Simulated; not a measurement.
Calculated with an electronic-structure code (gas phase, PBE0-D4/def2-TZVP geometries, no zero-point term in ΔE). CCSD(T)/CBS adds triple-zeta CCSD(T) − MP2 to the extrapolated MP2 energy (def2 sets, frozen cores). One conformer a species, not always the lowest.

`CN[SiH2]F` + `NC#[C][AlH][NH2]` → `CN[SiH](N)F` + `C#[C][AlH][NH2]`  (redistribution)

`CN[SiH2]F`:

```xyz
10

C    -0.539    1.004    0.828
N    -0.588   -0.003   -0.212
Si    0.693   -1.015   -0.662
F     1.830   -0.307   -1.549
H    -0.363    2.012    0.437
H    -1.466    1.016    1.409
H     0.275    0.773    1.520
H    -1.370    0.095   -0.840
H     0.141   -2.107   -1.496
H     1.387   -1.468    0.565
```

`NC#[C][AlH][NH2]`:

```xyz
10

N    -1.265    1.093   -2.431
C    -0.542    0.613   -1.420
C     0.122    0.220   -0.476
Al    1.197   -0.373    0.951
N     0.422   -0.916    2.443
H    -0.818    1.126   -3.334
H    -2.236    0.825   -2.465
H     2.775   -0.411    0.870
H     0.917   -1.247    3.255
H    -0.571   -0.930    2.606
```

`CN[SiH](N)F`:

```xyz
12

C     1.488    0.576    1.094
N     0.129    0.295    0.684
Si   -0.331   -0.585   -0.686
N    -1.930   -0.155   -1.074
F    -0.403   -2.180   -0.518
H     1.598    1.614    1.424
H     2.161    0.433    0.245
H     1.833   -0.078    1.901
H    -0.560    0.443    1.405
H     0.739   -0.373   -1.690
H    -2.527   -0.794   -1.570
H    -2.197    0.804   -1.214
```

`C#[C][AlH][NH2]`:

```xyz
8

C    -1.398    1.727    1.160
C    -0.875    0.937    0.407
Al   -0.077   -0.299   -0.807
N     1.305   -1.226   -0.229
H    -1.858    2.424    1.824
H    -0.607   -0.509   -2.276
H     1.700   -1.148    0.694
H     1.809   -1.906   -0.773
```

| species | CCSD(T)/CBS(def2) energy (Eh) |
| --- | --- |
| `CN[SiH2]F` | -485.32263 |
| `NC#[C][AlH][NH2]` | -430.52146 |
| `CN[SiH](N)F` | -540.67593 |
| `C#[C][AlH][NH2]` | -375.21570 |

Problem. Work out ΔE.

Solution. ΔE = (-540.67593) + (-375.21570) − (-485.32263) − (-430.52146) = -0.04754 Eh = -124.8 kJ/mol.

Largest T1 diagnostic among the species: 0.013.

From PBE to PBE0 (25 % exact exchange), in def2-TZVPP and without D4, ΔE moves by −6.9 kJ/mol. At CCSD(T), def2-SVP lies +27.4 kJ/mol from the extrapolated value and def2-TZVPP +3.1 kJ/mol.

Wall-clock times of runs on species here (8 to 12 atoms): PBE0-D4/def2-TZVPP single point (4 runs), 1.6 to 5.5 s each on 2 to 4 threads; CCSD(T)/def2-SVP single point (4 runs), 2 to 7.5 s each on 2 to 4 threads; PBE0-D4/def2-TZVP relaxation (4 runs), 15 to 42 s each on 2 to 4 threads; CCSD(T)/def2-TZVPP single point (4 runs), 12 s to 11 min each on 2 to 4 threads, plus one NVIDIA H100 GPU for one of the runs; PBE0-D4/def2-TZVP vibrational analysis (4 runs), 85 s to 3.8 min each on 2 to 4 threads. They ran on various AMD EPYC, Arm Neoverse and Intel Xeon processors. The hosts and some GPUs were shared with other jobs. The program was a development build.
